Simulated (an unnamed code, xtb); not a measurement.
One start relaxed at several levels (xtb for GFN2-xTB, else the unnamed code in def2-TZVPD; the unnamed code runs restricted): C2H9BN (charge -1), drawn as [BH3-][C@H](C)N.

```xyz
13

C      0.1755    -0.9341     1.0443
B     -1.1029     0.9174    -0.2247
N      1.3347     0.4258    -0.6396
C      0.0578    -0.2016    -0.2961
H     -0.7897    -1.4169     1.3105
H      0.4655    -0.2290     1.8535
H      0.9477    -1.7296     0.9747
H     -2.1420     0.4105     0.0664
H     -0.8277     1.7438     0.5897
H     -1.2223     1.4441    -1.2874
H      1.2580     0.8316    -1.6013
H      2.0627    -0.3228    -0.7071
H     -0.2172    -0.9395    -1.0829
```
Charge -1, spin multiplicity 1.

Bonds are judged by distance (1.2 times the sum of covalent radii, 1.32 for bridging hydrogen, 1.5 where pieces are held stiffly; atoms across a flat four-ring of two O, N, S or halogen bridges, and doubly bridged s-block atoms, are not joined).

| level | first stationary point | lowering from it (kcal/mol) | final structure | point group | B–C bonds (Å) | C–C bonds (Å) | C–N bonds (Å) | lowest mode (cm⁻¹) | rough cost (core-s, shared machine) |
|---|---|---|---|---|---|---|---|---|---|
| GFN2-xTB | minimum | 0.0 | same bonds | C1 | 1.657 | 1.528 | 1.480 | 163 | - |
| PBE0-D3(BJ) | minimum | 0.0 | same bonds | C1 | [?] | [?] | [?] | [?] | 500 |

### Question
Estimate the withheld PBE0-D3(BJ) entries.

### Answer

- PBE0-D3(BJ), B–C bonds (Å): 1.633
- PBE0-D3(BJ), C–C bonds (Å): 1.521
- PBE0-D3(BJ), C–N bonds (Å): 1.479
- PBE0-D3(BJ), lowest mode (cm⁻¹): 188

GFN2-xTB: Another start of this set ends 14.8 kcal/mol lower at this level ([BH3-]N(C)C; Cs).
PBE0-D3(BJ): Another start of this set ends 24.3 kcal/mol lower at this level (C[BH-](C)N; C1).
